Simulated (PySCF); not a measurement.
## Finite-field polarisability of S- (sulfur, charge -1)

[Ne] 3s2 3p5, 2P determinant. Computed with PySCF 2.14 in dyall-av3z (19s12p3d2f, 84 functions), with no relativity, point nucleus. Frozen: [Ne]. Energy changes in a uniform field (μhartree):

| axis | F (au) | HF | MP2 | CCSD | CCSD(T) |
| --- | --- | --- | --- | --- | --- |
| x | 0.0025 | -98.929 | -106.875 | -106.756 | -108.880 |
| x | 0.005 | -395.870 | -427.719 | -427.268 | -435.788 |
| y | 0.0021 | -99.146 | -110.252 | -108.851 | -112.579 |
| y | 0.0042 | -396.961 | -441.463 | -435.887 | -450.836 |

By symmetry the remaining axis equals y.

(1) Derive α along x at CCSD(T) from the two fields.

(2) And the mean polarisability at each level?

The polarisability of an anion needs two sets of diffuse s and p functions; this basis lacks them, so these values show the method and not the converged property.

Answers

(1) With ΔE = −αF²/2 − γF⁴/24, α = −(16 ΔE(F) − ΔE(2F))/(6F²) = 34.83 bohr³.

(2) The components xx, yy, zz at CCSD(T) are 34.83, 51.04, 51.04, the third axis being equal by symmetry to one of the two computed. Means: HF 40.52, MP2 44.72, CCSD 44.28, CCSD(T) 45.64 bohr³.

Time and hardware: the PySCF run behind this took 66 s of wall time on one thread of Arm Neoverse N1. The host was shared, so the time is rough. Work shared with other runs, such as the integrals, isn't counted.
